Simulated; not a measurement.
CH5AlSi, SMILES `[AlH2][C][SiH3]` (charge 0, multiplicity 3).

Z-matrix (Å, degrees):
```
C
Si 1 1.8292
H 2 1.4895 1 110.91
H 2 1.4896 3 108.47 1 -121.40
H 2 1.4897 3 108.55 4 -117.87
Al 1 1.9100 5 148.95 2 179.92
H 6 1.5845 1 119.22 5 75.34
H 6 1.5845 7 121.58 1 180.00
```
Charge 0, spin multiplicity 3.

Give the CASSCF energy and the corrected energy for SC-NEVPT2@CASSCF(2e,2o)/cc-pVTZ // PBE0-D3(BJ)/def2-TZVP.


```
Quantity                    Value
-------------------  ------------
CASSCF energy        -571.5745 Ha
corrected energy     -571.8903 Ha
```
